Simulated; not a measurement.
One geometry of trans-Ni(CN)2(CNMe)2 (C₆H₆N₄Ni), several levels of theory.

```yaml
crystal:
  periodic: [false, false, false]
  atoms:
    - {symbol: Ni, position_ang: [-0.003940, 0.000112, -0.003572]}
    - {symbol: C, position_ang: [1.861261, 0.002125, -0.021736]}
    - {symbol: N, position_ang: [3.039785, 0.001342, -0.035993]}
    - {symbol: C, position_ang: [-0.005544, 1.807037, -0.001128]}
    - {symbol: N, position_ang: [-0.006586, 2.982492, 0.001383]}
    - {symbol: C, position_ang: [-0.003973, 4.390769, 0.000502]}
    - {symbol: H, position_ang: [-0.096653, 4.768536, 1.039038]}
    - {symbol: H, position_ang: [-0.858300, 4.773136, -0.593801]}
    - {symbol: H, position_ang: [0.942323, 4.770835, -0.434495]}
    - {symbol: C, position_ang: [-1.869072, -0.002447, 0.011672]}
    - {symbol: N, position_ang: [-3.047674, -0.003329, 0.014765]}
    - {symbol: C, position_ang: [-0.000242, -1.806696, -0.001243]}
    - {symbol: N, position_ang: [0.002641, -2.982148, 0.001167]}
    - {symbol: C, position_ang: [0.010298, -4.390390, 0.007191]}
    - {symbol: H, position_ang: [-0.046324, -4.772032, -1.032517]}
    - {symbol: H, position_ang: [-0.861440, -4.774218, 0.574630]}
    - {symbol: H, position_ang: [0.943430, -4.765135, 0.474118]}
basis:
  gaussian: {orbitals: def2-SVP, initial_orbitals: start.molden}
hamiltonian: {xc: pbe, dispersion: d4}
scf: {omitted_lower_state_checks: [starts]}
output: {orbitals: {seedname: orbitals}}
```

The file start.molden holds the orbitals of an earlier run on this structure, at another level or in another basis.

```sh
$ dft run in.yaml --threads 2 --pin off --events-out ev --progress --plain --max-ram 22528MiB --backend cpu
```

Shortened log:

```
Functional definition: PBE
2376 factors; their error is unknown
mean field evaluation 1: about -53286.0858 eV, gradient 1.5e1 eV
mean field evaluation 2: about -53286.7628 eV, gradient 9.6e-1 eV
mean field evaluation 4: about -53286.6619 eV, gradient 2.4e-1 eV
mean field evaluation 8: about -53286.6620 eV, gradient 1.4e-5 eV
mean field -53286.66195269 eV, -1958.2487077646 hartree, gradient 1.4e-5 eV, S^2 0.000000; 0 other end points of the search recorded, 0 dependent functions left out
reference -53286.66202059 eV, -1958.2487102597 hartree; 49, 49 occupied and 152, 152 virtual orbitals, 2376 factors
Total energy: -53287.11969970 eV, -1958.2655296569 hartree
Checks for a lower state left out: starts
```

Hardware: 2 threads of AMD EPYC 7R13 on a shared host. Wall time 4.1 s.

The first input with `gaussian: {orbitals: def2-TZVP, initial_orbitals: start.molden}`, `hamiltonian: {xc: pbe}`, `correlation: {method: rpa}` and without the key `output` (abridged; 4.2 s, on the card):

```
Functional definition: PBE
mean field -53306.39991992 eV, -1958.9740646816 hartree, gradient 4.5e-6 eV, S^2 0.000000
15 core orbitals not correlated: weight in the atoms' cores, before any rotation towards them, 1.000 or more for the frozen orbitals, at most 0.000 for the correlated occupied ones
Total energy: -53300.84629167 eV, -1958.7699726076 hartree
Checks for a lower state left out: starts
```

As the first input, with `gaussian: {orbitals: def2-TZVP, initial_orbitals: start.molden}`, `hamiltonian: {xc: {name: PBE-QIDH}}` and without the key `output` (abridged; 7 s, on the card):

```
Functional definition: PBE-QIDH
mean field -53272.95077468 eV, -1957.7448312665 hartree, gradient 3.0e-6 eV, S^2 0.000000
15 core orbitals not correlated: weight in the atoms' cores, before any rotation towards them, 1.000 or more for the frozen orbitals, at most 0.000 for the correlated occupied ones
second order -76.18841316 eV of doubles, -0.00000000 eV of singles
Total energy: -53298.34693012 eV, -1958.6781227648 hartree
Checks for a lower state left out: starts
```

The first input with `gaussian: {orbitals: def2-TZVP, initial_orbitals: start.molden}`, `hamiltonian: {xc: {name: r2SCAN0}, dispersion: d4}` (abridged; 5 s, on the card):

```
Functional definition: r2SCAN0
mean field -53315.68725599 eV, -1959.3153679868 hartree, gradient 1.2e-5 eV, S^2 0.000000
Total energy: -53315.83637989 eV, -1959.3208481891 hartree
Checks for a lower state left out: starts
```

First input, but with `gaussian: {orbitals: 6-31G}`, `hamiltonian: {xc: {name: B3LYP}, dispersion: d4}` (abridged; 4.7 s):

```
Functional definition: B3LYP
mean field evaluation 16: about -53313.3197 eV, gradient 3.5e-3 eV
mean field -53313.31968270 eV, -1959.2283612732 hartree, gradient 8.1e-5 eV, S^2 0.000000
Total energy: -53314.04718053 eV, -1959.2550963254 hartree
Checks for a lower state left out: starts
```

The first input with `gaussian: {orbitals: STO-3G}`, `hamiltonian: {xc: hf}` (abridged; 1.9 s):

```
Functional definition: HF
mean field evaluation 16: about -52589.6067 eV, gradient 1.2e-1 eV
mean field evaluation 32: about -52593.7156 eV, gradient 2.7e-5 eV
mean field -52593.71555646 eV, -1932.7833973990 hartree, gradient 9.5e-6 eV, S^2 0.000000
Total energy: -52593.71555646 eV, -1932.7833973990 hartree
Checks for a lower state left out: starts
```

The first input with `gaussian: {orbitals: def2-TZVP, initial_orbitals: start.molden}`, `hamiltonian: {xc: r2scan, dispersion: d4}`, `output: {forces: true, orbitals: {seedname: orbitals}}` (abridged; 5.5 s, on the card):

```
Functional definition: r2SCAN
mean field -53320.02058660 eV, -1959.4746149495 hartree, gradient 1.5e-5 eV, S^2 0.000000
Total energy: -53320.14821932 eV, -1959.4793053654 hartree
Atom 0 force     0.002208     0.001598     0.009025 eV/Å
Atom 1 force     1.630374    -0.004336    -0.024593 eV/Å
Atom 2 force    -1.787866     0.003287     0.024334 eV/Å
Atom 3 force    -0.004463     1.942896     0.005136 eV/Å
Atom 4 force     0.004158    -1.840935    -0.006140 eV/Å
Atom 5 force    -0.000472     0.697855     0.003897 eV/Å
Atom 6 force     0.045033    -0.258923    -0.505858 eV/Å
Atom 7 force     0.417057    -0.262292     0.289896 eV/Å
Atom 8 force    -0.462441    -0.261359     0.212276 eV/Å
Atom 9 force    -1.630876     0.000231    -0.006838 eV/Å
Atom 10 force     1.788266     0.000520     0.001517 eV/Å
Atom 11 force     0.002570    -1.944384     0.000432 eV/Å
Atom 12 force    -0.002231     1.841141    -0.002801 eV/Å
Atom 13 force     0.002489    -0.697863    -0.000771 eV/Å
Atom 14 force     0.027136     0.260794     0.506036 eV/Å
Atom 15 force     0.425285     0.263147    -0.277253 eV/Å
Atom 16 force    -0.456227     0.258622    -0.228293 eV/Å
Dipole moment:     0.004331     0.000786     0.009032 e Å
Checks for a lower state left out: starts
```

Geometry: PBE-D4/def2-SVP.

The 6-31G sets use Cartesian d functions. B3LYP takes the VWN-RPA correlation. Correlated methods freeze 15 core orbitals; core or outer-core shells of Ni are correlated, in sets that lack core-valence functions. The restricted singlet is unstable towards broken spin symmetry in Hartree–Fock (as tested in another run); at PBE-D4/def2-SVP, RPA@PBE/def2-TZVP, PBE-QIDH/def2-TZVP, r2SCAN0-D4/def2-TZVP and others this wasn't settled.
